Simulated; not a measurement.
Input (PBE0/def2-QZVPP):
A basis named .json is the Basis Set Exchange file of that set.

Input:
```yaml
crystal:
  periodic: [false, false, false]
  atoms:
    - {symbol: Hf, position_ang: [0.06899858, 0.13824976, 0.11353732]}
    - {symbol: O, position_ang: [0.79805456, -0.42960949, -1.41901862]}
    - {symbol: O, position_ang: [-1.41904176, -0.81463831, 0.39718275]}
basis:
  gaussian:
    orbitals: def2-QZVPP.json
hamiltonian:
  xc: {name: PBE0}
```

End of the output:

```
integrals: 0.07 GiB planned
825 factors; their error is unknown
mean field: 0.79 GiB planned
mean field evaluation 1: about -5376.5940 eV, gradient 1.1e2 eV
mean field evaluation 2: about -4999.6850 eV, gradient 3.5e2 eV
mean field evaluation 4: about -5398.0909 eV, gradient 1.2e1 eV
mean field evaluation 8: about -5398.4115 eV, gradient 4.7e-2 eV
mean field evaluation 16: about -5398.4243 eV, gradient 3.8e-5 eV
mean field -5398.42427485 eV, -198.3884329175 hartree, gradient 3.8e-5 eV, S^2 0.000000; 0 other end points of the search recorded, 0 dependent functions left out
reference -5398.42430495 eV, -198.3884340237 hartree; 14, 14 occupied and 181, 181 virtual orbitals, 825 factors
Total energy: -5398.42430495 eV, -198.3884340237 hartree
```
